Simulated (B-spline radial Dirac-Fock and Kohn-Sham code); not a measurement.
# 5d3/2 photoionisation of Fm⁵⁺ near threshold

System: Fm⁵⁺, [Rn] 5f9. The computed 5d3/2 threshold is 229.0 eV; without correlation, outer thresholds are uncertain by 1 to 2 eV. With an open shell the threshold is an average over the terms of the final ion.

Input file task.json (cfg lists n, l and occupation; rrms is the nuclear radius in fm):

```json
{"items": [{
  "Z": 100,
  "q": 5,
  "cfg": [[1, 0, 2], [2, 0, 2], [2, 1, 6], [3, 0, 2], [3, 1, 6], [3, 2, 10], [4, 0, 2], [4, 1, 6], [4, 2, 10], [4, 3, 14], [5, 0, 2], [5, 1, 6], [5, 2, 10], [5, 3, 9], [6, 0, 2], [6, 1, 6]],
  "A": 257,
  "rrms": 5.8852,
  "do": ["binding", "quiet", "photo", "scan"],
  "hv": [25.1, 28.0, 30.6, 32.9, 38.6, 49.4, 137.0, 460.0, 761.0, 844.0, 911.0, 1530.0, 1760.0, 1880.0, 2790.0, 3550.0, 4180.0, 4500.0, 5630.0, 9350.0, 12300.0, 14500.0, 93900.0, 124000.0]
}]}
```

Command: `python xray_run.py task.json out`

The computed values come from an atomic code on a B-spline grid: the independent-particle Dirac-Slater model, thresholds from Dirac-Fock. Interchannel coupling and autoionising resonances are not included, so magnitudes near threshold are approximate.

```
kinetic energy (eV)  σ (Mb)      β
                1.5   0.410   0.31
                1.9   0.407   0.36
                2.3   0.403   0.41
                2.9   0.398   0.47
                3.7   0.392   0.53
                4.6   0.385   0.60
                5.7   0.376   0.67
                7.2   0.366   0.75
                9.0   0.353   0.84
               11.2   0.336   0.92
               14.0   0.314   1.01
               17.5   0.290   1.09
               21.9   0.270   1.16
               27.4   0.246   1.21
               34.2   0.220   1.22
               42.8   0.192   1.18
               53.5   0.165   1.05
               66.9   0.140   0.80
               83.7   0.119   0.42
              104.7   0.104  -0.05
              130.9  0.0945  -0.51
              163.6  0.0910  -0.82
              204.6  0.0911  -0.90
              255.8  0.0926  -0.80
              319.9  0.0936  -0.58
              400.0  0.0926  -0.31
```

The cross section has a minimum of 0.091 Mb near 164 eV kinetic energy, a Cooper minimum, where a dipole matrix element changes sign; it needs a radial node in the bound orbital. It is largest at the lowest energy, 0.410 Mb. β ranges from -0.90 (at 204.6 eV) to 1.22.

Run: 13 s of CPU time on 1 thread of AMD EPYC 7571 (shared host), peak memory 0.45 GiB.
